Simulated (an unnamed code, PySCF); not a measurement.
C3H12Si2 (SMILES C[Si](C)(C)[SiH3]), singlet, at a GFN2-xTB geometry, with bond 10-3 at 2.4 times its length. Base run: PySCF with CASSCF(6,4)/STO-3G.

Input for PySCF:
```python
from pyscf import gto, scf, mcscf
import numpy

mol = gto.M(
    atom='''
Si    1.071870    1.601854    0.373803
Si   -0.198312   -0.296367   -0.069159
C    -0.632792   -1.239107    1.538002
C     0.736405   -1.513681   -1.211502
C    -1.845683    0.149356   -0.934027
H     2.343736    1.295191    1.037790
H     1.422940    2.349276   -0.838910
H     0.383482    2.557726    1.248442
H    -1.226340   -2.127216    1.337499
H     1.519384   -2.003941    2.795314
H    -1.202284   -0.613436    2.219445
H     1.669166   -1.839586   -0.759958
H     0.980429   -1.051150   -2.163693
H     0.147910   -2.402804   -1.422153
H    -1.669590    0.655639   -1.878918
H    -2.447085    0.811555   -0.317620
H    -2.443708   -0.733629   -1.143654
''',
    basis='sto-3g',
    charge=0,
    spin=0,
    verbose=4,
)

mf = scf.RHF(mol)
mf.kernel()
mc = mcscf.CASSCF(mf, 4, 6)
mc.fix_spin_(ss=0.0)
mc.kernel()
occ = numpy.linalg.eigvalsh(mc.fcisolver.make_rdm1(mc.ci, mc.ncas, mc.nelecas))[::-1]
ss = mc.fcisolver.spin_square(mc.ci, mc.ncas, mc.nelecas)[0]
print('natural occupations', occ.round(4), ' <S^2>', round(ss, 4))
```

Programs used: unnamed code, PySCF; a row that names a program was run with it.

Variants of this job, named by their change:

| change | ΔE vs base (kcal/mol) | natural occupations | <S^2> of the state | outcome |
|---|---|---|---|---|
| base | 0.000 | 2.00 2.00 1.31 0.69 | 0.00 | converged |
| start = MP2 natural orbitals | -0.006 | 2.00 2.00 1.31 0.69 | 0.00 | converged |
| state_average = 2 states | 2.38 | - | - | converged |
| active space = 8 electrons, 9 orbitals | -27.46 | 1.98 1.98 1.97 1.32 0.68 0.03 0.02 0.02 0.00 | 0.00 | converged |
| active space = 4 electrons, 3 orbitals | - | - | - | not converged |
| code = unnamed; correction = SC-NEVPT2, all electrons | -140.6 | - | - | converged |
| active space = 10 electrons, 8 orbitals | -17.45 | 2.00 2.00 1.98 1.97 1.32 0.68 0.03 0.02 | 0.00 | converged |
| conv_tol = 1e-5 | 0.039 | 2.00 2.00 1.31 0.69 | 0.00 | converged |
| fix_spin_ = off | 0.000 | 2.00 2.00 1.31 0.69 | 0.00 | converged |
| active space = 6 electrons, 6 orbitals | -16.53 | 1.98 1.97 1.32 0.68 0.03 0.02 | 0.00 | converged |
| orbitals = fixed (CASCI); correction = SC-NEVPT2 | -141.2 | 2.00 2.00 1.32 0.68 | 0.00 | converged |

Active orbitals are taken around the Fermi level unless the row says otherwise; CASSCF can end in different local minima, and two programs can end on different orbitals. State-averaged rows give the lowest state.

The unnamed code warned in this series: the state or the total is in doubt.
